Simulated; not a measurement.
Neutral americium, configuration [Rn] 5f7 7s2. Method: Dirac Kohn-Sham, LDA (Slater exchange, Perdew-Wang correlation), spin-unpolarised, spherical densities, finite nucleus; open shells fill j = l - 1/2 first; Fermi nuclear charge, rms radius 5.9048 fm; computed with a radial shooting solver on a logarithmic mesh with Libxc functionals.

Spin-orbit splittings of the eigenvalues, e(l+1/2) - e(l-1/2), with zeta = 2 splitting/(2l+1) and mean radii in bohr:

| shell | occ. | splitting (eV) | zeta (eV) | <r> j=l-1/2 | <r> j=l+1/2 |
|---|---|---|---|---|---|
| 2p | 6 | 4489 | 2993 | 0.04334 | 0.05399 |
| 3p | 6 | 1043 | 695.3 | 0.1315 | 0.1506 |
| 3d | 10 | 208.0 | 83.19 | 0.1295 | 0.1351 |
| 4p | 6 | 276.6 | 184.4 | 0.3016 | 0.3390 |
| 4d | 10 | 50.35 | 20.14 | 0.3343 | 0.3453 |
| 4f | 14 | 13.49 | 3.853 | 0.3314 | 0.3368 |
| 5p | 6 | 68.42 | 45.62 | 0.6490 | 0.7293 |
| 5d | 10 | 10.17 | 4.069 | 0.8095 | 0.8378 |
| 5f | 7 | 1.138 | 0.3252 | 1.354 | 1.426 |
| 6p | 6 | 10.60 | 7.068 | 1.560 | 1.831 |
| 6d | 0 | 0.4126 | 0.1650 | 3.462 | 3.813 |
| 7p | 0 | 0.5655 | 0.3770 | 5.462 | 6.510 |

The run behind this took 0.26 s of wall time on one thread (processor not recorded).
